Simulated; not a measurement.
Reactions of `CB(N)B(O)Cl`.

Computed with an electronic-structure code on PBE0-D4/def2-TZVP structures; ΔE is electronic, products minus reactants. CCSD(T)/CBS is the MP2 limit (def2-TZVPP, def2-QZVPP) plus CCSD(T) − MP2 in def2-TZVPP, frozen cores. This one scheme is used for every species, atoms too. DFT in def2-TZVPP. B3LYP here is the variant with VWN-RPA as its local correlation; programs differ in this. No spin–orbit coupling; open shells (•) take unrestricted orbitals. Spin–orbit coupling would lower the free atoms: a little for B, C, Cl, O. For Se outer-core shells are correlated without core-valence functions, so the limit isn't a true one: a few kJ/mol of doubt a bond, and 10 to 20 or more in all where bonds break to atoms. Scalar relativity is left out up to krypton. One conformer a species, not always the lowest.

```json
{"reaction": "`CB(N)B(O)Cl` + `BS` → `BSB(O)Cl` + `CBN`", "B3LYP-D4 (kJ/mol)": "-53", "PBE-D4 (kJ/mol)": "-50", "ωB97X-V (kJ/mol)": "-52", "PBE0-D4 (kJ/mol)": "-53"}
{"reaction": "`CB(N)B(O)Cl` + CH₃SH → `CSB(O)Cl` + `CBN`", "B3LYP-D4 (kJ/mol)": "-85", "PBE-D4 (kJ/mol)": "-84", "ωB97X-V (kJ/mol)": "-83", "PBE0-D4 (kJ/mol)": "-86"}
{"reaction": "`CB(N)B(O)Cl` + `FCC=[Se]` → `CB(N)C=[Se]` + `OB(Cl)CF`", "B3LYP-D4 (kJ/mol)": "-40", "PBE-D4 (kJ/mol)": "-34", "ωB97X-V (kJ/mol)": "-37", "PBE0-D4 (kJ/mol)": "-37"}
{"reaction": "`CB(N)B(O)Cl` + H₂O → `CB(N)O` + `OBCl`", "B3LYP-D4 (kJ/mol)": "-134", "PBE-D4 (kJ/mol)": "-123", "ωB97X-V (kJ/mol)": "-134", "PBE0-D4 (kJ/mol)": "-128"}
{"reaction": "`CB(N)B(O)Cl` + H₂ → `OBCl` + `CBN`", "B3LYP-D4 (kJ/mol)": "-39", "PBE-D4 (kJ/mol)": "-30", "ωB97X-V (kJ/mol)": "-40", "PBE0-D4 (kJ/mol)": "-36"}
{"reaction": "`CB(N)B(O)Cl` + silanol → `OB(Cl)O[SiH3]` + `CBN`", "B3LYP-D4 (kJ/mol)": "-148", "PBE-D4 (kJ/mol)": "-132", "ωB97X-V (kJ/mol)": "-144", "PBE0-D4 (kJ/mol)": "-139"}
{"reaction": "`CB(N)B(O)Cl` + H₂O → `OB(O)Cl` + `CBN`", "B3LYP-D4 (kJ/mol)": "-143", "PBE-D4 (kJ/mol)": "-131", "ωB97X-V (kJ/mol)": "-142", "PBE0-D4 (kJ/mol)": "-137"}
{"reaction": "`CB(N)B(O)Cl` + CH₃OH → `COB(C)N` + `OBCl`", "B3LYP-D4 (kJ/mol)": "-136", "PBE-D4 (kJ/mol)": "-123", "ωB97X-V (kJ/mol)": "-134", "PBE0-D4 (kJ/mol)": "-128"}
{"reaction": "`CB(N)B(O)Cl` + PH₃ → `CB(N)P` + `OBCl`", "B3LYP-D4 (kJ/mol)": "-28", "PBE-D4 (kJ/mol)": "-29", "ωB97X-V (kJ/mol)": "-28", "PBE0-D4 (kJ/mol)": "-31"}
{"reaction": "`CB(N)B(O)Cl` → 2 B• + C• + Cl• + 6 H• + N• + O•", "B3LYP-D4 (kJ/mol)": "4790", "PBE-D4 (kJ/mol)": "4902", "ωB97X-V (kJ/mol)": "4788", "PBE0-D4 (kJ/mol)": "4811"}
```

Give the CCSD(T)/CBS values in the same order. (Best estimate.)

The program gave: -53, -84, -42, -128, -37, -142, -135, -132, -29, 4762 kJ/mol.

Largest T1 diagnostic: 0.015, for `BS`.

Wall-clock times of runs on species here (2 to 13 atoms): PBE-D4/def2-TZVPP single point (20 runs), 0.1 to 8.5 s each on 2 to 4 threads; B3LYP-D4/def2-TZVPP single point (20 runs), 0.1 to 21 s each on 2 to 4 threads; wB97X-V/def2-TZVPP single point (20 runs), 0.15 to 28 s each on 2 to 4 threads; MP2/def2-QZVPP single point (12 runs), 4.3 to 44 s each on 2 to 4 threads, plus one NVIDIA H100 GPU for one of the runs; PBE0-D4/def2-TZVP relaxation (20 runs), 0.15 to 71 s each on 2 to 4 threads, plus one NVIDIA H100 GPU for one of the runs; PBE0-D4/def2-TZVP vibrational analysis (17 runs), 0.15 s to 4 min each on 2 to 4 threads. They ran on various AMD EPYC, Arm Neoverse and Intel Xeon processors (where recorded). Some hosts and some GPUs were shared with other jobs. The program was a development build.
